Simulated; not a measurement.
Reactions of H4O3SZr (`[OH][Zr]([OH])([OH])[SH]`).

Calculated with an electronic-structure code (gas phase, PBE0-D4/def2-TZVP geometries, no zero-point term in ΔE). CCSD(T)/CBS adds triple-zeta CCSD(T) − MP2 to the extrapolated MP2 energy (def2 sets, frozen cores). This one scheme is used for every species. def2 core potentials past Kr. For Br, I, Se, Sn, Zr outer-core shells are correlated without core-valence functions, which leaves a few kJ/mol of doubt a bond. Scalar relativity is left out up to krypton. Each species was taken in one conformer, which may not be the lowest.

```csv
reaction,MP2/CBS(def2) (kcal/mol),CCSD/CBS(def2) (kcal/mol),CCSD(T)/CBS(def2) (kcal/mol)
`[OH][Zr]([OH])([OH])[SH]` + HCl → `[OH][Zr]([OH])([OH])[Cl]` + H₂S,-17.1,-17.8,-17.1
`[OH][Zr]([OH])([OH])[SH]` + H–F → `[OH][Zr]([OH])([OH])[F]` + H₂S,-17.3,-19.6,-18.6
`[OH][Zr]([OH])([OH])[SH]` + `C[O][SnH2][OH]` → `C[O][Zr]([OH])([OH])[SH]` + `[OH][SnH2][OH]`,-5.0,-4.4,-4.7
`[OH][Zr]([OH])([OH])[SH]` + HBr → `[OH][Zr]([OH])([OH])[Br]` + H₂S,-18.5,-18.7,-18.1
`[OH][Zr]([OH])([OH])[SH]` + CH₃OH → `C[O][Zr]([OH])([OH])[SH]` + H₂O,-4.1,-3.2,-3.6
`[OH][Zr]([OH])([OH])[SH]` + HI → `[OH][Zr]([OH])([OH])[I]` + H₂S,-17.6,-16.2,-16.0
`[OH][Zr]([OH])([OH])[SH]` + HCl → `[OH][Zr]([OH])([SH])[Cl]` + H₂O,-11.1,-9.8,-10.3
`[OH][Zr]([OH])([OH])[SH]` + H₂S → `[OH][Zr]([OH])([SH])[SH]` + H₂O,4.9,7.0,5.9
`[OH][Zr]([OH])([OH])[SH]` + `C[SeH]` → `C[Se][Zr]([OH])([OH])[OH]` + H₂S,-1.1,-0.2,-0.5
`[OH][Zr]([OH])([OH])[SH]` + H–F → `[OH][Zr]([OH])([F])[SH]` + H₂O,-10.9,-11.8,-11.7
```

Largest T1 diagnostic: 0.017, for `[OH][Zr]([OH])([SH])[SH]`.

Wall-clock times of runs on species here (2 to 12 atoms): PBE0-D4/def2-TZVP relaxation (20 runs), 0.6 s to 3.4 min each on 2 to 4 threads, plus one NVIDIA H100 GPU for 5 of the runs; PBE0-D4/def2-TZVP vibrational analysis (17 runs), 0.8 s to 3.4 min each on 2 to 4 threads, plus one NVIDIA H100 GPU for 2 of the runs. They ran on various AMD EPYC, Arm Neoverse and Intel Xeon processors (where recorded). Some hosts and some GPUs were shared, and the program was a development build.
